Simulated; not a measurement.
The same ligand exchange along the group B, Al, In.

Isolated molecules relaxed with PBE0-D4/def2-TZVP; ΔE leaves out vibrations. CBS: MP2 limit from def2 TZ/QZ plus the TZ coupled-cluster correction, frozen cores. This one scheme is used for every species. DFT in def2-TZVPP. def2 core potentials past Kr. For In outer-core shells are correlated without core-valence functions, which leaves a few kJ/mol of doubt a bond. One conformer a species, not always the lowest.

```
                                                          reaction  CCSD(T)/CBS(def2) (kJ/mol)
                     `COB(O)O[SiH3]` + H₂S → `COB(O)S` + `O[SiH3]`                          55
`C[O][Al]([OH])[O][SiH3]` + H₂S → `C[O][Al]([OH])[SH]` + `O[SiH3]`                          50
`C[O][In]([OH])[O][SiH3]` + H₂S → `C[O][In]([OH])[SH]` + `O[SiH3]`                           ?
```

(1) Fill in the missing values. (An estimate is asked.)

Largest T1 diagnostic: 0.016, for `C[O][In]([OH])[O][SiH3]`.

## Answers

(1) The calculation gave: `C[O][In]([OH])[O][SiH3]` + H₂S → `C[O][In]([OH])[SH]` + `O[SiH3]`: -47.9 kJ/mol.

Wall-clock times of runs on species here: PBE0-D4/def2-TZVP vibrational analysis (4 runs), 2.9 s to 2.3 min each. They ran on 2 to 4 threads of AMD EPYC 7R13 or Arm Neoverse V1 (where recorded), plus one NVIDIA H100 GPU for one of the runs. Some shared hosts and GPUs; development build.
